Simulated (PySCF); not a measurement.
# Substituent chemical shifts

Parent skeleton `[CH3:1][CH2:2][C:3](=[O:4])[OH:5]`; one hydrogen on atom 1 is replaced by X. Hydrogens on one atom are averaged.

Computed data (PySCF 2.14): structure optimised with GFN2-xTB, PBE0/pcSseg-1 with gauge-including orbitals. One averaged value for each set of equivalent atoms, no solvent model, a single conformation, relativity neglected.

References, each an isolated molecule treated in the same way: $^{13}$C (σref 186.93) and $^{1}$H (σref 31.72) against TMS; $^{17}$O (σref 336.08) vs H2O.

Parent (X = H): C1 10.5, C2 28.6, C3 178.7, O4 437.3, O5 209.2, H(C1) 1.15, H(C2) 2.39 ppm. Effects are Δδ = δ(X) − δ(H), positive for deshielding.

Task: Order these by the shift of H(C2), most shielded first.
A. X = CHF2
B. X = OCHF2
C. X = vinyl

Result: C (-0.01 ppm), A (+0.26 ppm), B (+0.55 ppm).

Unscaled 17O shifts of doubly bonded oxygen tend to come out too high, by tens of ppm or more. Experimental scales use liquid or dissolved standards, which lie at an offset from isolated H2O (liquid H2O: subtract about 36 ppm).

Cost: 4 timed runs behind this (PBE0/pcSseg-1 NMR shielding; inputs of 11 to 15 atoms) took 12 to 81 s of wall time each, on one thread of various Arm Neoverse and Intel Xeon processors (where recorded). Some hosts were shared with other jobs.
